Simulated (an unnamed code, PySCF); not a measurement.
Pair of molecules: HF (SMILES F) (first 2 atoms) with C3H6O (SMILES CC(C)=O); geometry from B3LYP-D3(BJ)/def2-TZVP, rigid monomers moved along the line of their centres of mass till H2···O6 is 1.48 Å.
(charge 0, multiplicity 1):
```xyz
12

F      0.54772    -0.26638     0.36995
H     -0.02770    -0.29931     1.12957
C      1.35350     0.03174     3.39378
C     -0.13078    -0.21114     3.42104
C     -0.79491    -0.28238     4.76834
O     -0.78499    -0.34393     2.40116
H      1.54473     1.06142     3.71005
H      1.85998    -0.61776     4.11037
H      1.75545    -0.11475     2.39437
H     -1.87626    -0.29963     4.65862
H     -0.46737    -1.19216     5.27935
H     -0.48863     0.55889     5.39343
```

Interaction energies are E(AB) − E(A) − E(B) at the monomers' geometry in the complex; basis-set methods are counterpoise corrected.

Correlated levels freeze the cores.

Run with the unnamed code with Gaussian orbitals; PySCF for the dispersion terms. Each number belongs to the level named beside it.

PBE/def2-TZVPPD gives -44.6 kJ/mol for the interaction energy.

How do the other levels lie against it? Give each less PBE: PBE-D3(BJ)/def2-TZVPPD, r2SCAN/def2-TZVPPD, B3LYP/def2-TZVPPD, wB97M-V/def2-TZVPPD, MP2/aug-cc-pVDZ, CCSD(T)/aug-cc-pVDZ.

PBE-D3(BJ)/def2-TZVPPD -3.6; r2SCAN/def2-TZVPPD -5.1; B3LYP/def2-TZVPPD 2.6; wB97M-V/def2-TZVPPD -0.6; MP2/aug-cc-pVDZ 10.5; CCSD(T)/aug-cc-pVDZ 10.5 kJ/mol. 3 of 6 lie above PBE; the widest gap is to MP2/aug-cc-pVDZ.
